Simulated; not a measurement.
# Ligand exchange: C3H8Te + BH(CH3)(SiH3) → C2H8SiTe + BH(CH3)2

Species: C3H8Te `CC[Te]C`, singlet; BH(CH3)(SiH3), singlet; C2H8SiTe `CC[Te][SiH3]`, singlet; BH(CH3)2, singlet. The partners trade CH3 for SiH3: Te–CH3 and B–SiH3 bonds give way to Te–SiH3 and B–CH3.

Shapes, held fixed at every level: PBE0-D4/def2-TZVP. Flexible molecules stand in one conformer, not always the lowest. Programs: an electronic-structure code. The zero-point and thermal change to 298 K, harmonic and unscaled (PBE0-D4/def2-TZVP), is +1.8 kJ/mol.

Estimate ΔH(298 K) of this reaction.

The highest level, CCSD(T)/def2-TZVPP, gives ΔH(298 K) = -114.2 kJ/mol; the levels span -126.0 to -114.2. The column of differences is taken from that level and isn't an error. No measured value is set beside it here. For atoms past krypton def2 sets carry core potentials with scalar relativity. Outer-core shells of Te are correlated in most correlated rows, in sets that cover them unevenly.

| level | kind | ΔH(298 K) (kJ/mol) | less CCSD(T)/def2-TZVPP |
| --- | --- | --- | --- |
| r2SCAN-D4/def2-TZVPP | meta-GGA | -122.1 | -7.9 |
| PBE0-D4/def2-TZVPP | global hybrid | -120.9 | -6.7 |
| r2SCAN0-D4/def2-TZVPP | global hybrid | -126.0 | -11.8 |
| B2PLYP/def2-TZVPP | double hybrid | -118.9 | -4.7 |
| MP2/def2-TZVPP | perturbation theory | -123.5 | -9.3 |
| CCSD(T)/def2-SVP | coupled cluster or CI | -122.1 | -7.9 |
| CCSD/def2-TZVPP | coupled cluster or CI | -115.0 | -0.8 |
| CCSD(T)/def2-TZVPP | coupled cluster or CI | -114.2 | 0.0 |

Cost: 28 timed runs behind this (inputs of 10 to 12 atoms) took 2.1 s to 7.5 min of wall time each (median 5.8 s), on 2 to 4 threads of Arm Neoverse V2 (where recorded). Among them: PBE0-D4/def2-TZVPP single point (4 runs), 2.3 to 6 s each; PBE0-D4/def2-TZVP vibrational analysis (4 runs), 88 s to 5.2 min each. Each time covers all that its run computed. Some hosts were shared, and the program was a development build.
